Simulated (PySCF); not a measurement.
C7H12.
SMILES with atom numbers: `[CH2:1]=[C:2]([CH3:3])[C:4](=[CH2:5])[CH2:6][CH3:7]` (hydrogens: H8, H9 on C1; H10, H11, H12 on C3; H13, H14 on C5; H15, H16 on C6; H17, H18, H19 on C7)

Structure used (GFN2-xTB), in Å, numbered top down from 1:
```xyz
19
C7H12 angstrom
C     -1.235   -1.101   -0.963
C     -1.048   -0.211    0.010
C     -2.082   -0.072    1.092
C      0.130    0.665    0.085
C      0.247    1.620    1.006
C      1.259    0.446   -0.890
C      2.099   -0.770   -0.497
H     -2.114   -1.724   -0.982
H     -0.547   -1.250   -1.776
H     -1.634   -0.224    2.073
H     -2.526    0.922    1.070
H     -2.874   -0.803    0.956
H      1.121    2.249    1.044
H     -0.503    1.825    1.749
H      0.871    0.317   -1.902
H      1.900    1.331   -0.894
H      2.512   -0.632    0.500
H      1.493   -1.673   -0.493
H      2.921   -0.905   -1.196
```

A PySCF run (density fitting, gas phase, GFN2-xTB geometry) gave HOMO -9.15 eV, LUMO 1.11 eV, dipole 0.08 D and E = -273.763 Eh.

Task: Which of these levels was it?
A. LC-wPBE/6-31++G**
B. PBE0/def2-SVPD
C. B97-D/cc-pVDZ
D. B97-D/pcSseg-1
E. B3LYP/6-31G-J

Result: A. It is LC-wPBE/6-31++G**. All candidates on this geometry:

```json
{"level and settings": "B97-D/pcSseg-1", "kind": "GGA", "basis functions": "179", "SCF cycles": "16", "E (Eh)": "-273.6807", "HOMO (eV)": "-5.57", "LUMO (eV)": "-1.53", "dipole (D)": "0.09"}
{"level and settings": "B97-D/cc-pVDZ, grid level 4, fitting basis def2-qzvpp-jkfit", "kind": "GGA", "basis functions": "158", "SCF cycles": "11", "E (Eh)": "-273.7236", "HOMO (eV)": "-5.42", "LUMO (eV)": "-1.34", "dipole (D)": "0.06"}
{"level and settings": "B3LYP/6-31G-J", "kind": "global hybrid", "basis functions": "132", "SCF cycles": "14", "E (Eh)": "-273.9275", "HOMO (eV)": "-6.19", "LUMO (eV)": "-0.51", "dipole (D)": "0.08"}
{"level and settings": "PBE0/def2-SVPD", "kind": "global hybrid", "basis functions": "236", "SCF cycles": "13", "E (Eh)": "-273.4090", "HOMO (eV)": "-6.68", "LUMO (eV)": "-0.78", "dipole (D)": "0.06"}
{"level and settings": "LC-wPBE/6-31++G**", "kind": "range-separated hybrid", "basis functions": "198", "SCF cycles": "12", "E (Eh)": "-273.7630", "HOMO (eV)": "-9.15", "LUMO (eV)": "1.11", "dipole (D)": "0.08"}
```

The nearest other candidate, by the summed differences of HOMO and LUMO, is PBE0/def2-SVPD: its HOMO differs by +2.47 eV and its LUMO by -1.89 eV. B97-D ran without the empirical dispersion term, which would shift the total energy alone. Cycle counts include a coarse-grid stage where the run had one. All basis functions are spherical, in the Pople sets too.

Wall time of the runs with 19 atoms in the input: B3LYP/6-31G-J NMR shielding, 13 s; TDDFT PBE0/def2-SVPD, 32 s; B97-D/pcSseg-1 NMR shielding, 33 s; LC-wPBE/6-31++G** NMR shielding, 38 s; B97-D/cc-pVDZ indirect spin-spin coupling, 41 s. They ran on one thread of Arm Neoverse V2. This isn't a like-for-like benchmark. The hosts were shared, so the times are rough.
